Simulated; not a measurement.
The gradient vanishes at this geometry of GeCl4.

```xyz
5

Ge     0.0000     0.0000     0.0000
Cl     1.7474     0.0000    -1.2360
Cl     0.0000     1.7474     1.2360
Cl    -1.7474     0.0000    -1.2360
Cl     0.0000    -1.7474     1.2360
```
Charge 0, spin multiplicity 1.

Is this stationary point a minimum or a saddle point for PBE/def2-TZVP, restricted as run? Give the evidence from the Hessian.

Minimum. Vibrational wavenumbers (cm⁻¹): 116, 116, 160, 160, 160, 371, 436, 436, 436.
